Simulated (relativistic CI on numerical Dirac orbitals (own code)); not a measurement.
## Energy levels of Cn⁹⁴⁺

These numbers are calculated, not measured: Dirac-Coulomb-Breit CI, separate exchange-only KLI orbitals for each configuration, QED by a radiative potential, unscaled Slater integrals (own radial code, finite nucleus).

Configurations in the expansion (outside the closed core [Ne]): 3s2.3p6, 3s2.3p5.3d, 3s.3p6.3d, 3s2.3p5.4s, 3s2.3p5.4p, 3s2.3p5.4d, 3s2.3p5.4f, 3s.3p6.4s, 3p6.3d2, 3p5.3d3, 3p5.3d2.4s, 3p5.3d2.4p, 3p5.3d2.4d, 3p5.3d2.4f, 3p6.3d.4s, 3p5.3d.4s2, 3p5.3d.4s.4p, 3p5.3d.4s.4d, 3p5.3d.4s.4f. Double excitations out of closed p, d and f shells are left out; levels of such configurations are missing from the list, as are those of other unlisted configurations, and high levels can miss mixing partners.

```tsv
No.	Configuration	Term	J	E (Ry)	%	Landé g	jj configuration (%)
1	3s2.3p6	1S	0	0.000	100		closed (100)
2	3s2.3p5.3d	3P°	0	30.326	100		3p3/2^3 3d3/2 (100)
3	3s2.3p5.3d	3P°	1	31.907	58	1.068	3p3/2^3 3d3/2 (100)
4	3s2.3p5.3d	3F°	3	31.957	54	1.033	3p3/2^3 3d3/2 (100)
5	3s2.3p5.3d	3D°	2	32.609	53	1.035	3p3/2^3 3d3/2 (100)
6	3s2.3p5.3d	3F°	4	69.902	100	1.218	3p3/2^3 3d5/2 (100)
7	3s2.3p5.3d	1D°	2	70.703	47	1.179	3p3/2^3 3d5/2 (100)
8	3s2.3p5.3d	3D°	3	72.034	71	1.206	3p3/2^3 3d5/2 (100)
9	3s2.3p5.3d	1P°	1	75.687	60	1.034	3p3/2^3 3d5/2 (100)
10	3s2.3p5.3d	3F°	2	246.398	74	0.728	3p1/2 3p3/2^4 3d3/2 (100)
11	3s2.3p5.3d	3D°	1	251.417	49	0.805	3p1/2 3p3/2^4 3d3/2 (100)
12	3s.3p6.3d	3D	1	277.640	100	0.469	3s 3d3/2 (100)
13	3s.3p6.3d	3D	2	278.638	64	1.067	3s 3d3/2 (100)
14	3s2.3p5.3d	3P°	2	285.668	47	1.259	3p1/2 3p3/2^4 3d5/2 (100)
15	3s2.3p5.3d	3F°	3	286.247	44	1.077	3p1/2 3p3/2^4 3d5/2 (100)
16	3s.3p6.3d	3D	3	316.444	100	1.299	3s 3d5/2 (100)
17	3s.3p6.3d	1D	2	318.416	64	1.033	3s 3d5/2 (100)
18	3s2.3p5.4s	3P°	2	420.096	100	1.468	3p3/2^3 4s (100)
19	3s2.3p5.4s	1P°	1	420.661	67	1.131	3p3/2^3 4s (100)
20	3s2.3p5.4p	3P	1	432.018	50	1.469	3p3/2^3 4p1/2 (100)
21	3s2.3p5.4p	3D	2	432.184	50	1.134	3p3/2^3 4p1/2 (100)
22	3s2.3p5.4p	3D	3	515.915	100	1.307	3p3/2^3 4p3/2 (100)
23	3s2.3p5.4p	1P	1	515.915	56	1.304	3p3/2^3 4p3/2 (100)
24	3s2.3p5.4p	3P	2	516.701	67	1.308	3p3/2^3 4p3/2 (100)
25	3s2.3p5.4p	1S	0	519.506	65		3p3/2^3 4p3/2 (100)
26	3s2.3p5.4d	3P°	0	530.006	100		3p3/2^3 4d3/2 (100)
27	3s2.3p5.4d	3F°	3	530.595	53	1.039	3p3/2^3 4d3/2 (100)
28	3s2.3p5.4d	3P°	1	530.599	56	1.061	3p3/2^3 4d3/2 (100)
29	3s2.3p5.4d	3D°	2	531.124	54	1.044	3p3/2^3 4d3/2 (100)
30	3s2.3p5.4d	3F°	4	546.176	100	1.227	3p3/2^3 4d5/2 (100)
```

Energies count from the lowest computed level; ° marks odd parity. Filled j subshells are mostly left out of the jj labels.

The mean weight of the leading LS term, summed over parents, in these 30 levels is 70 %, and that of the leading jj configuration (from the same eigenvectors) 100 %, so jj coupling describes them better and the LS labels are nominal.

At this charge energies of transitions that change n are usually good to better than 1 %, and those within a shell (Δn = 0) to a few per cent.

LS names give the leading component of a level, which can be under half, so a name can repeat, a term be missing and a line seem to break the LS rules.

The calculation behind this took 1.6 s of wall time on one thread of Arm Neoverse V2. The host was shared with other jobs.
